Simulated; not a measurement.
Stretching the In1–H2 bond in H6InN (SMILES N.[InH3]) (multiplicity 1 held, fragments rigid). Energies count from the point at 1.741 Å.
Geometry at that point (charge 0, multiplicity 1):
```xyz
8

In    -0.3196    -0.0495     0.2361
H      0.5399    -0.8025     1.5501
H     -0.7235     1.6402     0.3527
H     -1.2110    -1.0539    -0.8723
N      1.6192     0.2510    -1.1964
H      1.3560     0.6955    -2.0691
H      2.0478    -0.6421    -1.4135
H      2.3147     0.8332    -0.7427
```

U- levels take the lowest unrestricted solution at each point, which mixes spins at long bonds. Active spaces are followed from a long bond inwards. Curves can end on different states.

Frozen-core correlation. Filled d and f shells under p-block atoms count as core.

Codes used: unnamed code (Gaussian orbitals). Each number belongs to the level named beside it. In def2 rows elements past Kr take small-core potentials, without spin–orbit coupling.

Energies in kJ/mol.

```
R (Å)  U-r2SCAN/def2-TZVPP  CASSCF(2,2)/def2-TZVPP  FIC-NEVPT4(SD) on CASSCF(2,2)/def2-TZVPP  FIC-MRCISD+Q on CASSCF(2,2)/def2-TZVPP
-----  -------------------  ----------------------  ----------------------------------------  --------------------------------------
1.393                  104                     130                                       125                                     125
1.567                   19                      29                                        27                                      27
1.741                    0                       0                                         0                                       0
1.915                   15                       7                                        10                                      10
2.090                   45                      31                                        37                                      38
2.351                  102                      80                                        91                                      92
2.612                  159                     129                                       146                                     147
3.047                  234                     198                                       222                                     223
3.483                  271                     243                                       272                                     274
4.005                  294                     271                                       304                                     306
4.702                  308                     283                                       317                                     320
5.572                  314                     286                                       320                                     323
```

Doubts at one or more of the structures used: a spin-contaminated determinant (U-r2SCAN/def2-TZVPP).

The program is a code for electronic structure.
